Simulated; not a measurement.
Gas-phase electronic energies from the program, PBE0-D4/def2-TZVP geometries. CCSD(T)/CBS adds triple-zeta CCSD(T) − MP2 to the extrapolated MP2 energy (def2 sets, frozen cores). DFT in def2-TZVPP. B3LYP here is the variant with VWN-RPA as its local correlation; programs differ in this. For Br outer-core shells are correlated without core-valence functions, which leaves a few kJ/mol of doubt a bond. Scalar relativity is left out up to krypton. One conformer a species, not always the lowest.

`C[SiH2]C(F)Br` + `[SiH3]OBS` → `CSBO[SiH3]` + `FC([SiH3])Br`  (substitution at a C–Si bond)

```json
{"level": "PBE0-D4", "ΔE (eV)": "0.58"}
{"level": "B3LYP", "ΔE (eV)": "0.56"}
{"level": "MP2/def2-TZVPP", "ΔE (eV)": "0.59"}
{"level": "MP2/CBS(def2)", "ΔE (eV)": "0.59"}
```

(1) What does CCSD(T)/CBS give? (An estimate is asked.)

Largest T1 diagnostic among the species: 0.013.

Answers

(1) The calculation gave: +0.58 eV. The listed levels differ from it by 0.00, -0.02, 0.01, 0.01 eV.

CCSD(T)/CBS has its own doubt, a few kJ/mol and more with outer-core shells, so smaller differences from it don't rank the levels.

Wall-clock times of runs on species here (8 to 12 atoms): PBE0-D4/def2-TZVPP single point (4 runs), 2.6 to 6.5 s each; PBE0-D4/def2-TZVP vibrational analysis (2 runs), 2.2 to 2.8 min each. They ran on 2 to 4 threads of AMD EPYC 7R13 or Arm Neoverse V1 (where recorded). Some hosts were shared, and the program was a development build.
